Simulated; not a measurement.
Q: Species: Fl. Configuration: [Rn] 5f14 6d10 7s2 7p2 (a chosen configuration; the ground configuration is not known). Calculated with a radial shooting solver on a logarithmic mesh with Libxc functionals: Dirac Kohn-Sham, PBE, spin-unpolarised, spherical densities, point nucleus; open shells fill j = l - 1/2 first. Some entries of the table are withheld. Estimate them.

| orbital | occ. | eigenvalue (hartree) | <r^2> (bohr^2) |
|---|---|---|---|
| 1s1/2 | 2 | -7459.142 | 0.0001293 |
| 2s1/2 | 2 | -1530.128 | 0.001835 |
| 2p1/2 | 2 | (1) | 0.001181 |
| 2p3/2 | 4 | (2) | 0.002336 |
| 3s1/2 | 2 | -411.2181 | 0.01225 |
| 3p1/2 | 2 | -389.9913 | 0.01074 |
| 3p3/2 | 4 | -281.9524 | 0.01675 |
| 3d3/2 | 4 | -253.0569 | 0.01223 |
| 3d5/2 | 6 | -235.2187 | 0.01373 |
| 4s1/2 | 2 | -118.4456 | 0.05522 |
| 4p1/2 | 2 | -108.5113 | 0.05376 |
| 4p3/2 | 4 | -77.54700 | 0.07784 |
| 4d3/2 | 4 | -63.43792 | 0.07362 |
| 4d5/2 | 6 | -58.59019 | 0.08034 |
| 4f5/2 | 6 | -40.10017 | 0.06835 |
| 4f7/2 | 8 | -38.66581 | 0.07128 |
| 5s1/2 | 2 | (3) | 0.2125 |
| 5p1/2 | 2 | -26.87937 | 0.2210 |
| 5p3/2 | 4 | -17.90697 | 0.3158 |
| 5d3/2 | 4 | -11.93079 | 0.3535 |
| 5d5/2 | 6 | -10.69016 | 0.3860 |
| 6s1/2 | 2 | (4) | 0.8640 |
| 6p1/2 | 2 | -4.30439 | (5) |
| 5f5/2 | 6 | -3.60349 | 0.5157 |
| 5f7/2 | 8 | -3.33310 | 0.5405 |
| 6p3/2 | 4 | -2.35536 | (6) |
| 6d3/2 | 4 | -0.62148 | 2.585 |
| 7s1/2 | 2 | -0.49493 | 5.443 |
| 6d5/2 | 6 | -0.46548 | 3.040 |
| 7p1/2 | 2 | -0.18052 | 9.239 |
| 7p3/2 | 0 | -0.05067 | 23.55 |

A: 
(1) 2p1/2 eigenvalue (hartree): -1481.425
(2) 2p3/2 eigenvalue (hartree): -1036.481
(3) 5s1/2 eigenvalue (hartree): -31.24993
(4) 6s1/2 eigenvalue (hartree): -5.89161
(5) 6p1/2 <r^2> (bohr^2): 0.9854
(6) 6p3/2 <r^2> (bohr^2): 1.528

Cost: the calculation behind this took 0.26 s (wall time) on one thread (processor not recorded).
